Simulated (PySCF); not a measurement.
**Spin-rotation constants: `C(#N)C(C#N)/C=C\C=O`, C$_{6}$H$_{4}$N$_{2}$O**

Cartesian coordinates in Å; atom numbers follow the order of the lines, from 1:
```xyz
13

N    -2.7550    1.8135   -0.4019
C    -1.9611    0.9945   -0.3759
C    -0.9396   -0.0342   -0.3250
C    -1.5867   -1.3213   -0.1368
N    -2.0893   -2.3325    0.0242
C     0.0034    0.2198    0.8216
C     1.3355    0.1990    0.7273
C     2.0971   -0.0388   -0.5039
O     1.6377   -0.3003   -1.5887
H    -0.3907   -0.0609   -1.2782
H    -0.4733    0.4222    1.7729
H     1.9285    0.3883    1.6106
H     3.1891    0.0513   -0.3640
```

Level of theory: GIAO PBE/pcSseg-1 magnetisability, rotational g tensor and spin-rotation constants, non-relativistic, gas phase in PySCF 2.14.0. Geometry: GFN2-xTB.

Q: Give the nuclear spin-rotation constants along the inertial axes (H = +C I·J) beside the isotropic shieldings.

A: Rotational constants 2.2975, 1.1743, 0.9651 GHz. A star marks the isotopologue with that one atom substituted, in its own axes.
| atom | isotope | Caa (kHz) | Cbb (kHz) | Ccc (kHz) | mean (kHz) | σ (ppm) |
| --- | --- | --- | --- | --- | --- | --- |
| N1 | 14N | 0.278 | 0.158 | 0.221 | 0.219 | -40.5 |
| N5 | 14N | 0.451 | 0.069 | 0.220 | 0.246 | -39.4 |
| H10 | 1H | -0.090 | -0.104 | 0.011 | -0.061 | 24.2 |
| H11 | 1H | -0.138 | -0.138 | 0.045 | -0.077 | 25.4 |
| H12 | 1H | -0.154 | -0.145 | 0.065 | -0.078 | 25.1 |
| H13 | 1H | 0.236 | -0.095 | -0.068 | 0.025 | 21.3 |
| C2 | 13C* | 0.475 | 0.271 | 0.416 | 0.388 | 70.8 |
| C3 | 13C* | 0.392 | 0.154 | 0.143 | 0.230 | 161.8 |
| C6 | 13C* | 0.856 | 0.198 | 0.454 | 0.502 | 39.8 |
| C7 | 13C* | 0.772 | 0.189 | 0.448 | 0.470 | 50.3 |
| C8 | 13C* | 1.229 | 0.293 | 0.445 | 0.656 | -13.5 |
| O9 | 17O* | -1.547 | -0.094 | -1.057 | -0.899 | -357.2 |

For the geometry as given, no vibrational averaging.

Time and hardware: the PySCF run behind this (13 atoms in its input) took 40 s (wall time) on one thread of Arm Neoverse V1, with a peak memory of 0.66 GiB. The host was shared with other jobs, which can slow a run.
